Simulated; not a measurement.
`O[Si](F)([AlH2])CCl` + `O[SiH2]O` → `O[SiH2][O][AlH2]` + `O[SiH](F)CCl`  (cleavage of the Al–Si bond)

Isolated molecules relaxed with PBE0-D4/def2-TZVP; ΔE leaves out vibrations. CCSD(T)/CBS is the MP2 limit (def2-TZVPP, def2-QZVPP) plus CCSD(T) − MP2 in def2-TZVPP, frozen cores. DFT in def2-TZVPP. Each species was taken in one conformer, which may not be the lowest. Close contacts that the SMILES don't draw, and that count in the energies: Cl···Al 2.57 Å in `O[Si](F)([AlH2])CCl`.

CCSD(T)/CBS gives -158.4 kJ/mol.

Question: Another level gave -150.4 kJ/mol. Which?
A. PBE0/def2-TZVPP
B. HF/def2-TZVPP
C. LC-ωPBE/def2-TZVPP
D. CAM-B3LYP-D4/def2-TZVPP

Answer: C. LC-ωPBE -150.4, PBE0 -140.0, HF/def2-TZVPP -194.5, CAM-B3LYP-D4 -167.8 kJ/mol.

Largest T1 diagnostic among the species: 0.012.

In def2-TZVPP, CCSD(T) changes the Hartree–Fock value by +33.8 kJ/mol (the triples alone add +6.0 kJ/mol) and MP2 changes it by +25.8 kJ/mol. From BLYP to BHLYP (50 % exact exchange), in def2-TZVPP and without D4, ΔE moves by −16.7 kJ/mol.

CCSD(T)/CBS has its own doubt, a few kJ/mol and more with outer-core shells, so smaller differences from it don't rank the levels.

Wall times of runs on species here (7 to 11 atoms): LC-wPBE/def2-TZVPP single point (4 runs), 0.95 to 3.2 s each; PBE0-D4/def2-TZVP vibrational analysis (4 runs), 27 s to 4.8 min each. They ran on 2 to 4 threads of Arm Neoverse V1 (where recorded). Some hosts were shared, so the times are rough. The program was a development build.
